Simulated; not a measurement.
Reactions of C₃H₁₀BN (`CNB(C)C`).

Calculated with an electronic-structure code (gas phase, PBE0-D4/def2-TZVP geometries, no zero-point term in ΔE). CCSD(T)/CBS is the MP2 limit (def2-TZVPP, def2-QZVPP) plus CCSD(T) − MP2 in def2-TZVPP, frozen cores. This one scheme is used for every species, atoms too. DFT in def2-TZVPP. No spin–orbit coupling; open shells (•) take unrestricted orbitals. Spin–orbit coupling would lower the free atoms: a little for B, C. Bonds to Ge are less sure, by a few kJ/mol each and by 10 to 20 or more in all where they break to atoms, as the def2 sets lack core-valence functions. Scalar relativity is left out up to krypton. One conformer a species, not always the lowest.

```
                                                           reaction  ωB97X-V (kcal/mol)
                                 `CNB(C)C` → B• + 3 C• + 10 H• + N•              1401.1
                                `CNB(C)C` + H₂O → `CB(C)O` + CH₃NH₂                -1.8
                          `CNB(C)C` + `COCCO` → `COCCOC` + `CB(C)N`                 2.9
                                      `CNB(C)C` + H₂ → `CBNC` + CH₄                -7.7
               `CNB(C)C` + `[SH][Ge][Cl]` → `C[S][Ge][Cl]` + `CBNC`                11.1
                                  `CNB(C)C` + NH₃ → `CNB(C)N` + CH₄               -21.5
                                  `CNB(C)C` + H₂O → `CNB(C)O` + CH₄               -28.0
                      `CNB(C)C` + silanol → `CB(C)O[SiH3]` + CH₃NH₂                -0.7
                             `CNB(C)C` + CH₃SH → `CSB(C)C` + CH₃NH₂                10.1
`CNB(C)C` + `F[C]1(S)[NH][AlH]1` → `CS[C]1(F)[NH][AlH]1` + `CB(C)N`                -8.2
```

Q: Give the CCSD(T)/CBS values in the same order. (Best estimate.)

A: the program gave: 1395.7, 0.0, 3.9, -7.1, 10.8, -20.7, -26.5, 0.0, 9.8, -8.4 kcal/mol.

Largest T1 diagnostic: 0.015, for `F[C]1(S)[NH][AlH]1`.

Wall-clock times of runs on species here (2 to 16 atoms): PBE0-D4/def2-TZVPP single point (21 runs), 0.05 to 6 s each on 2 to 4 threads, plus one NVIDIA H100 GPU for one of the runs; PBE0-D4/def2-TZVP vibrational analysis (18 runs), 0.15 s to 5.7 min each on 2 to 4 threads, plus one NVIDIA H100 GPU for one of the runs. They ran on various AMD EPYC, Arm Neoverse and Intel Xeon processors (where recorded). Some hosts and some GPUs were shared, so the times are rough. The program was a development build.
